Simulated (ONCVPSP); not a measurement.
**radium (Ra): ONCV pseudisation with PBE, scalar-relativistic reference atom.**

The input file (ONCVPSP 4.0.1):

```
# ATOM AND REFERENCE CONFIGURATION
# atsym  z   nc   nv     iexc    psfile
  Ra 88.00   13    4        4      upf
#
#   n    l    f
    1    0    2.00
    2    0    2.00
    2    1    6.00
    3    0    2.00
    3    1    6.00
    3    2   10.00
    4    0    2.00
    4    1    6.00
    4    2   10.00
    4    3   14.00
    5    0    2.00
    5    1    6.00
    5    2   10.00
    6    0    2.00
    6    1    6.00
    7    0    1.75
    7    1    0.25
#
# PSEUDOPOTENTIAL AND OPTIMIZATION
# lmax
    2
#
#   l,   rc,      ep,       ncon, nbas, qcut
    0    3.25    0.00    5    8    3.60
    1    3.60    0.00    3    8    3.20
    2    3.15    0.09    3    7    2.60
#
# LOCAL POTENTIAL
# lloc, lpopt,  rc(5),   dvloc0
    4    5    2.30    4.00
#
# VANDERBILT-KLEINMAN-BYLANDER PROJECTORs
# l, nproj, debl
    0    2    2.80
    1    2    3.80
    2    2    0.80
#
# MODEL CORE CHARGE
# icmod, fcfact, rcfact
    3    2.25    1.25
#
# LOG DERIVATIVE ANALYSIS
# epsh1, epsh2, depsh
   -3.00    5.00    0.02
#
# OUTPUT GRID
# rlmax, drl
    6.00    0.01
#
# TEST CONFIGURATIONS
# ncnf
    4
# nvcnf
#   n    l    f
    4
    6    0    2.00
    6    1    6.00
    7    0    2.00
    7    1    0.00
#
    4
    6    0    2.00
    6    1    6.00
    7    0    1.00
    7    1    0.00
#
    4
    6    0    2.00
    6    1    6.00
    7    0    0.00
    7    1    0.00
#
    4
    6    0    2.00
    6    1    5.00
    7    0    2.00
    7    1    0.00
#
```

Command:

```bash
oncvpsp.x < Ra.dat > Ra.out
```

The program printed (shortened: citation, most of the input echo, consistency checks and plot data are left out):

```
ONCVPSP  (Optimized Norm-Conservinng Vanderbilt PSeudopotential)
scalar-relativistic version 4.0.1

#   n    l    f        energy (Ha)
    1    0    2.00    -3.8309144E+03
    2    0    2.00    -7.0403601E+02
    2    1    6.00    -5.9289904E+02
    3    0    2.00    -1.7464889E+02
    3    1    6.00    -1.4344321E+02
    3    2   10.00    -1.1458761E+02
    4    0    2.00    -4.2859583E+01
    4    1    6.00    -3.2654457E+01
    4    2   10.00    -2.1780331E+01
    4    3   14.00    -1.0027738E+01
    5    0    2.00    -8.9234334E+00
    5    1    6.00    -5.8793250E+00
    5    2   10.00    -2.5564975E+00
    6    0    2.00    -1.2982687E+00
    6    1    6.00    -6.2217033E-01
    7    0    1.75    -1.2798795E-01
    7    1    0.25    -4.3236925E-02

Reference configufation results
  iterations    24
  all-electron total energy (Ha)   -2.49742892D+04

Begin loop to  construct optimized pseudo wave functions
and semi-local pseudopoentials for all angular momenta

Calculating optimized projector #   1

 for l=   0

    Fraction of norm inside rc  0.990663
    Optimizing pswf for qcut=   3.60 a_B^-1,  ecut=   6.49 Ha
    Residual kinetic energy error=  4.36D-05 Ha

    Energy error per electron        Cutoff
         Ha          eV             Ha
         0.01000     0.27211        1.73
         0.00100     0.02721        4.55
         0.00010     0.00272        5.92
         0.00001     0.00027       13.71

Calculating optimized projector #   2

 for l=   0

    Fraction of norm inside rc  0.167237
    Optimizing pswf for qcut=   3.60 a_B^-1,  ecut=   6.49 Ha
    Residual kinetic energy error=  7.11D-05 Ha

    Energy error per electron        Cutoff
         Ha          eV             Ha
         0.01000     0.27211        1.52
         0.00100     0.02721        4.54
         0.00010     0.00272        6.38
         0.00001     0.00027       15.87

Calculating optimized projector #   1

 for l=   1

    Fraction of norm inside rc  0.965629
    Optimizing pswf for qcut=   3.20 a_B^-1,  ecut=   5.11 Ha
    Residual kinetic energy error=  2.80D-06 Ha

    Energy error per electron        Cutoff
         Ha          eV             Ha
         0.01000     0.27211        2.61
         0.00100     0.02721        3.46
         0.00010     0.00272        4.16
         0.00001     0.00027        5.13

Calculating optimized projector #   2

 for l=   1

    Fraction of norm inside rc  0.055527
    Optimizing pswf for qcut=   3.20 a_B^-1,  ecut=   5.11 Ha
    Residual kinetic energy error=  4.56D-07 Ha

    Energy error per electron        Cutoff
         Ha          eV             Ha
         0.01000     0.27211        1.70
         0.00100     0.02721        2.77
         0.00010     0.00272        3.57
         0.00001     0.00027        4.29

WARNING wellstate: moderately localized bound state found for n= 6 l=  2
WARNING scattering state with energy  0.05000000
WARNING will be used for the first projector

   Wellstate for l =  2  n =  7
     eigenvalue =   0.0500
     asymptotic potential =   0.5500
     half-point radius = 23.2589

   Wellstate for l =  2  n =  8
     eigenvalue =   0.8500
     asymptotic potential =   1.3500
     half-point radius =  7.1480

Calculating optimized projector #   1

 for l=   2

    Fraction of norm inside rc  0.093003
    Optimizing pswf for qcut=   2.60 a_B^-1,  ecut=   3.39 Ha
    Residual kinetic energy error=  1.68D-04 Ha

    Energy error per electron        Cutoff
         Ha          eV             Ha
         0.01000     0.27211        1.61
         0.00100     0.02721        2.64
         0.00010     0.00272        3.97
         0.00001     0.00027       11.86

Calculating optimized projector #   2

 for l=   2

    Fraction of norm inside rc  0.148762
    Optimizing pswf for qcut=   2.60 a_B^-1,  ecut=   3.39 Ha
    Residual kinetic energy error=  2.99D-03 Ha

    Energy error per electron        Cutoff
         Ha          eV             Ha
         0.01000     0.27211        2.85
         0.00100     0.02721        3.91
         0.00010     0.00272        6.92
         0.00001     0.00027       15.50

Construct Vanderbilt / Kleinmman-Bylander projectors

B matrix Hermiticity error, ll=   0
   1   2    8.2526E-05

  Orthonormal projector coefficients -1.2957E+00  6.0108E-01

B matrix Hermiticity error, ll=   1
   1   2    2.0826E-05

  Orthonormal projector coefficients -1.1647E+00  3.5352E-01

B matrix Hermiticity error, ll=   2
   1   2    1.7181E-05

  Orthonormal projector coefficients -6.9885E-01  1.5435E-01

Model core correction analysis
  based on d2Exc/dn_idn_j

d2excae - all-electron derivatives

   -2.334578D-02   -1.857226D-02   -1.514052D-03   -7.926621D-04
   -1.857212D-02   -2.071114D-02   -3.456690D-03   -8.601037D-04
   -1.513458D-03   -3.455135D-03   -2.419273D-02   -1.778628D-02
   -7.926027D-04   -8.591120D-04   -1.777305D-02   -2.699542D-02

d2excps - pseudofunction derivatives with no core correction

   -3.781570D-02   -2.349667D-02   -2.934778D-03   -1.172667D-03
   -2.349775D-02   -2.278534D-02   -3.967472D-03   -1.032360D-03
   -2.935048D-03   -3.965921D-03   -2.435647D-02   -1.781820D-02
   -1.172723D-03   -1.031380D-03   -1.780496D-02   -2.700810D-02

rms 2nd derivative error    4.086034E-03

rmatch, rhocmatch    1.4746    1.9758

Teter function model core charge with specified parameters

d2excps - pseudofunction derivatives with core correction

   -2.810874D-02   -1.997341D-02   -2.089145D-03   -9.220462D-04
   -1.997344D-02   -2.116698D-02   -3.695973D-03   -9.142341D-04
   -2.088616D-03   -3.694403D-03   -2.427471D-02   -1.779810D-02
   -9.220075D-04   -9.132457D-04   -1.778487D-02   -2.699972D-02

rms 2nd derivative error    1.314414E-03

Pseudoatom total energy  -24.632665

Diagnostic tests using Vanderbilt-Kleinman-Bylander pseudopotentials
  1 or more projectors used as specified by nproj input data

   l    rcore       rmatch      e in        delta e   norm test  slope test

   0   3.2674623   3.3666696  -1.2982687   0.0000004   1.0001307   1.0001205
   0   3.2674623   3.3666696  -0.1279879   0.0000001   1.0000113   1.0000086

   1   3.6172311   3.7270581  -0.6221703  -0.0000025   1.0000552   1.0000504
   1   3.6172311   3.7270581  -0.0432369   0.0000011   1.0000349   0.9999988

   2   3.1522649   3.2479745   0.0500000  -0.0000225   1.0000488   1.0000488
   2   3.1522649   3.2479745   0.8500000   0.0000225   1.0000969   1.0000969

 Testing for bound ghosts
   n   l    E NL Schr. Eq   E Basis Diag.   E Cutoff

   1   0       -1.298268       -1.298261     24.93
   2   0       -0.127988       -0.124541     24.93

   2   1       -0.622173       -0.622162     23.32
   3   1       -0.043236       -0.031361     23.32

   3   2       -0.056919       -0.052607     25.99

 Testing for highly-localized positive-energy ghosts
       l    <radius>/rc     E Basis Diag.   E Cutoff

Test configuration 0

   n   l     f        eae           eps        diff
   1   0  2.0000-3830.91441098
   2   0  2.0000 -704.03600882
   2   1  6.0000 -592.89903700
   3   0  2.0000 -174.64889426
   3   1  6.0000 -143.44320923
   3   2 10.0000 -114.58761226
   4   0  2.0000  -42.85958286
   4   1  6.0000  -32.65445681
   4   2 10.0000  -21.78033146
   4   3 14.0000  -10.02773783
   5   0  2.0000   -8.92343340
   5   1  6.0000   -5.87932504
   5   2 10.0000   -2.55649747
   6   0  2.0000   -1.29826871   -1.29826831    4.00D-07
   6   1  6.0000   -0.62217033   -0.62217279   -2.46D-06
   7   0  1.7500   -0.12798795   -0.12798783    1.25D-07
   7   1  0.2500   -0.04323692   -0.04323579    1.13D-06

    Total energies and differences
      AE_ref= -2.49742892D+04  AE_tst= -2.49742892D+04  dif=  0.00D+00
      PS_ref= -2.46326646D+01  PS_tst= -2.46326646D+01  dif= -2.02D-12
      PSP excitation error=  2.02D-12

Test configuration 1

   n   l     f        eae           eps        diff
   1   0  2.0000-3830.90094581
   2   0  2.0000 -704.02254607
   2   1  6.0000 -592.88558064
   3   0  2.0000 -174.63541542
   3   1  6.0000 -143.42973143
   3   2 10.0000 -114.57413411
   4   0  2.0000  -42.84610549
   4   1  6.0000  -32.64098220
   4   2 10.0000  -21.76685889
   4   3 14.0000  -10.01426514
   5   0  2.0000   -8.90999178
   5   1  6.0000   -5.86590726
   5   2 10.0000   -2.54312686
   6   0  2.0000   -1.28497173   -1.28489852    7.32D-05
   6   1  6.0000   -0.60928112   -0.60932689   -4.58D-05
   7   0  2.0000   -0.12059893   -0.12059570    3.23D-06

    Total energies and differences
      AE_ref= -2.49742892D+04  AE_tst= -2.49743103D+04  dif= -2.10D-02
      PS_ref= -2.46326646D+01  PS_tst= -2.46536858D+01  dif= -2.10D-02
      PSP excitation error= -1.32D-06

Test configuration 2

   n   l     f        eae           eps        diff
   1   0  2.0000-3831.11208771
   2   0  2.0000 -704.23353264
   2   1  6.0000 -593.09655715
   3   0  2.0000 -174.84636500
   3   1  6.0000 -143.64067711
   3   2 10.0000 -114.78508317
   4   0  2.0000  -43.05696922
   4   1  6.0000  -32.85182607
   4   2 10.0000  -21.97768594
   4   3 14.0000  -10.22508493
   5   0  2.0000   -9.12050053
   5   1  6.0000   -6.07626928
   5   2 10.0000   -2.75315950
   6   0  2.0000   -1.49371631   -1.49412999   -4.14D-04
   6   1  6.0000   -0.81570177   -0.81569144    1.03D-05
   7   0  1.0000   -0.28321674   -0.28323896   -2.22D-05

    Total energies and differences
      AE_ref= -2.49742892D+04  AE_tst= -2.49741101D+04  dif=  1.79D-01
      PS_ref= -2.46326646D+01  PS_tst= -2.44535176D+01  dif=  1.79D-01
      PSP excitation error= -4.07D-05

Test configuration 3

   n   l     f        eae           eps        diff
   1   0  2.0000-3831.35967005
   2   0  2.0000 -704.48080411
   2   1  6.0000 -593.34380972
   3   0  2.0000 -175.09355671
   3   1  6.0000 -143.88786117
   3   2 10.0000 -115.03227425
   4   0  2.0000  -43.30398702
   4   1  6.0000  -33.09880451
   4   2 10.0000  -22.22463120
   4   3 14.0000  -10.47201574
   5   0  2.0000   -9.36681515
   5   1  6.0000   -6.32229822
   5   2 10.0000   -2.99855427
   6   0  2.0000   -1.73618819   -1.73757470   -1.39D-03
   6   1  6.0000   -1.05320931   -1.05311542    9.39D-05

    Total energies and differences
      AE_ref= -2.49742892D+04  AE_tst= -2.49737372D+04  dif=  5.52D-01
      PS_ref= -2.46326646D+01  PS_tst= -2.40805018D+01  dif=  5.52D-01
      PSP excitation error= -1.68D-04

Test configuration 4

   n   l     f        eae           eps        diff
   1   0  2.0000-3831.28066228
   2   0  2.0000 -704.39997663
   2   1  6.0000 -593.26320754
   3   0  2.0000 -175.01150023
   3   1  6.0000 -143.80581783
   3   2 10.0000 -114.95023414
   4   0  2.0000  -43.22107728
   4   1  6.0000  -33.01581560
   4   2 10.0000  -22.14155210
   4   3 14.0000  -10.38884097
   5   0  2.0000   -9.28160231
   5   1  6.0000   -6.23665640
   5   2 10.0000   -2.91120887
   6   0  2.0000   -1.62713741   -1.63118957   -4.05D-03
   6   1  5.0000   -0.92753572   -0.93005862   -2.52D-03
   7   0  2.0000   -0.33119006   -0.33118077    9.29D-06

    Total energies and differences
      AE_ref= -2.49742892D+04  AE_tst= -2.49735459D+04  dif=  7.43D-01
      PS_ref= -2.46326646D+01  PS_tst= -2.38876454D+01  dif=  7.45D-01
      PSP excitation error= -1.73D-03
```

The run took about 5.1 s on one core of a shared server CPU.
